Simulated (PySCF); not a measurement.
Some computed properties have been withheld. Give your best values.

C5H9ClOSi.
SMILES: `C#C[Si@@H](Cl)[C@@H](C)OC`

Conformer (atom-mapped SMILES and torsion angles): `[CH:1]#[C:2][Si@@H:3]([Cl:4])[C@@H:5]([CH3:6])[O:7][CH3:8]`: C2–Si3–C5–C6 -16°, Si3–C5–O7–C8 168°.

```json
{"property": "point group of the GFN2-xTB geometry", "level": "GFN2-xTB", "value": "C1"}
{"property": "rotational constants A, B, C of the GFN2-xTB geometry", "level": "GFN2-xTB", "value": "1.770, 0.921, 0.712 GHz"}
{"property": "dipole moment", "level": "CAM-B3LYP/def2-SVPD", "value": "?"}
{"property": "HOMO energy", "level": "CAM-B3LYP/def2-SVPD", "value": "-9.07 eV"}
{"property": "LUMO energy", "level": "CAM-B3LYP/def2-SVPD", "value": "?"}
{"property": "lowest singlet excitation", "level": "TDDFT CAM-B3LYP/def2-SVPD", "value": "6.02 eV (206 nm, f = 0.000)"}
{"property": "strongest line among the 8 lowest singlet transitions", "level": "TDDFT CAM-B3LYP/def2-SVPD", "value": "S7 at 7.65 eV (162 nm, f = 0.046)"}
{"property": "lowest triplet excitation (Tamm–Dancoff)", "level": "TDA CAM-B3LYP/def2-SVPD", "value": "?"}
{"property": "static isotropic polarisability", "level": "CAM-B3LYP/def2-SVPD", "value": "100.2 au"}
{"property": "electronic spatial extent ⟨r²⟩ about the centre of nuclear charge", "level": "CAM-B3LYP/def2-SVPD", "value": "?"}
{"property": "13C chemical shifts (computed TMS as zero) by class", "level": "GIAO PBE0/pcSseg-1", "value": "?"}
{"property": "1H chemical shifts (computed TMS as zero) by class", "level": "GIAO PBE0/pcSseg-1", "value": "?"}
{"property": "isotropic shieldings of nuclei other than C and H, by class", "level": "GIAO PBE0/pcSseg-1", "value": "307 (1 O), 364 (1 Si), 958 (1 Cl) ppm"}
```

The electronic properties come from PySCF, for the isolated species, density fitting. One conformer (not necessarily the lowest) at the GFN2-xTB geometry, without solvent or vibrations. GFN2-xTB frequencies show an imaginary mode (20i cm⁻¹), so this geometry is no minimum at that level. NMR classes are plain means over equivalent atoms (diastereotopic ones count apart unless rotation or inversion swaps them), as if these changed places fast; in this geometry the members of some classes differ.

(1) What are the 13C chemical shifts (computed TMS as zero) by class?

(2) The LUMO energy?

(3) The electronic spatial extent ⟨r²⟩ about the centre of nuclear charge?

(4) The lowest triplet excitation (Tamm–Dancoff)?

(5) What are the 1H chemical shifts (computed TMS as zero) by class?

(6) The dipole moment?

Answers

(1) 105.4 (1 C), 87.7 (1 C), 77.9 (1 C), 59.7 (1 C), 16.7 (1 C) ppm.

(2) 0.57 eV.

(3) 1669 bohr².

(4) 5.01 eV.

(5) 5.14 (1 H), 3.50 (3 H), 3.25 (1 H), 2.13 (1 H), 1.45 (3 H) ppm.

(6) 2.10 D.

In atomic units the dipole is 0.83 e·bohr (1 au = 2.5417 D). The rotational constants make it an asymmetric top with κ = (2B − A − C)/(A − C) = -0.60, nearer the prolate limit (−1). The polarisability is 14.85 Å³ as a volume (1 au = 0.148185 Å³), or 1.28 au for each of the 78 electrons.

For the NMR shielding job (PBE0/pcSseg-1), time: 33 s wall; peak memory 0.86 GiB. Hardware: one thread, Arm Neoverse V2 (aarch64) (shared host).
